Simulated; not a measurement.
Reactions of C2H9BClNSi, SMILES `BN(CC)[SiH2]Cl`.

Calculated with an electronic-structure code (gas phase, PBE0-D4/def2-TZVP geometries, no zero-point term in ΔE). CCSD(T)/CBS is the MP2 limit (def2-TZVPP, def2-QZVPP) plus CCSD(T) − MP2 in def2-TZVPP, frozen cores. This one scheme is used for every species. DFT in def2-TZVPP. For Mg outer-core shells are correlated without core-valence functions, which leaves a few kJ/mol of doubt a bond. One conformer a species, not always the lowest.

| reaction | HF/CBS(def2) (kJ/mol) | ωB97M-V (kJ/mol) | ωB97X-V (kJ/mol) |
| --- | --- | --- | --- |
| `BN(CC)[SiH2]Cl` + `O=C1CCCN1` → `CN1CCCC1=O` + `BN(C)[SiH2]Cl` | 18 | 18 | 16 |
| `BN(CC)[SiH2]Cl` + `F[Si](F)(S)Cl` → `F[Si](F)(Cl)S[SiH2]Cl` + `BNCC` | -8 | -16 | -16 |
| `BN(CC)[SiH2]Cl` + HCl → `BCl` + `CCN[SiH2]Cl` | 26 | 41 | 38 |
| `BN(CC)[SiH2]Cl` + `F[SiH3]` → `F[SiH2][SiH2]Cl` + `BNCC` | 64 | 62 | 55 |
| `BN(CC)[SiH2]Cl` + `[SiH3][O][AlH][SiH3]` → `[BH2][Al]([SiH3])[O][SiH3]` + `CCN[SiH2]Cl` | 158 | 171 | 165 |
| `BN(CC)[SiH2]Cl` + `CO[SiH](O)F` → `CO[SiH](F)O[SiH2]Cl` + `BNCC` | -90 | -69 | -71 |
| `BN(CC)[SiH2]Cl` + `O[SiH](O)F` → `O[SiH](F)O[SiH2]Cl` + `BNCC` | -92 | -73 | -74 |
| `BN(CC)[SiH2]Cl` + `NB(O)Cl` → `BOB(N)Cl` + `CCN[SiH2]Cl` | -3 | 17 | 15 |
| `BN(CC)[SiH2]Cl` + `[CH3][Mg][OH]` → `C[O][Mg][CH3]` + `BN(C)[SiH2]Cl` | 49 | 64 | 61 |
| `BN(CC)[SiH2]Cl` + `CN[SiH2][SiH3]` → `BN(C)[SiH2][SiH3]` + `CCN[SiH2]Cl` | -12 | -16 | -16 |

**Question.** Give the CCSD(T)/CBS values in the same order. (An estimate is asked.)

**Answer.** The program gave: 17, -15, 43, 61, 167, -69, -72, 18, 66, -16 kJ/mol.

Largest T1 diagnostic: 0.013, for `O=C1CCCN1`.

Wall-clock times of runs on species here (2 to 16 atoms): PBE0-D4/def2-TZVPP single point (24 runs), 0.2 to 8 s each on 2 to 4 threads, plus one NVIDIA H100 GPU for 4 of the runs; PBE0-D4/def2-TZVP vibrational analysis (18 runs), 1.5 s to 4.5 min each on 2 to 4 threads, plus one NVIDIA H100 GPU for one of the runs. They ran on various AMD EPYC, Arm Neoverse and Intel Xeon processors (where recorded). Some hosts and some GPUs were shared, so the times are rough. The program was a development build.
